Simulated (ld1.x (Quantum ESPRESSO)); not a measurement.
Results of a calculation; reference values are marked as such.
Hardness and transferability of assorted potentials

Generated with ld1.x 7.5 (TM, RRKJ, ultrasoft, PAW), atompaw 4.2 or ONCVPSP 4.0.1. The cutoff is in Ry: for ld1.x and atompaw files where the sum of valence levels is converged to 10 mRy in a Bessel basis, for ONCV files where the hardest occupied wave has 1 mHa per electron of residual kinetic energy. The error is the largest all-electron minus pseudo excitation energy over each file’s own four to seven test configurations (ionisations up to +4, promotions, holes and added fractions of an electron), all of which were solved. The labels leave out finer settings (local radius, basis sizes, second energies), which also bear on the numbers. Spin-polarised tests are not counted. The rows are a selection from randomly drawn settings: files with unsolved tests, undetermined cutoffs or missed reference levels are left out.

A true bound ghost makes a file unfit for plane-wave use even where its test errors are small: the radial tests pick states by their node count and pass the ghost by.

```tsv
element	potential	cutoff (Ry)	largest error (meV)	bound ghosts
O	TM, PBE, non-relativistic, rc 0.90/1.45 (sp), local s, core correction yes, reference 2s1.75 2p4.25	70	+2168	none
F	RRKJ, LDA (PZ), scalar-relativistic, rc 0.65/1.00/0.85 (spd), local d, core correction no, reference 2s1.75 2p5.25	180	+877	none
Si	TM, BLYP, scalar-relativistic, rc 1.30/2.20/1.70 (spd), local smoothed, core correction no, reference 3s1 3p3	35	+270	none
Ge	PAW, LDA (PZ), scalar-relativistic, rc 2.00/1.80/2.46 (spd), local smoothed, core correction yes, reference 4s2 4p1	6	-247	none
Ra	TM, PBE, scalar-relativistic, rc 4.20/3.85/3.75 (spd), local p, core correction yes, reference 6d0 7s1 7p1	6	-41	s
```

(1) Fill in the row for Be: TM, PBE, non-relativistic, rc 1.80/4.20 (sp), local p, core correction no, reference 2s2 2p0.

## Answers

(1) cutoff 10 Ry, largest error -192 meV, bound ghosts: none.

Timing: 6 timed runs behind this needed 0.65 to 3.3 s of wall time each (median 1.5 s), on one thread (processor not recorded).
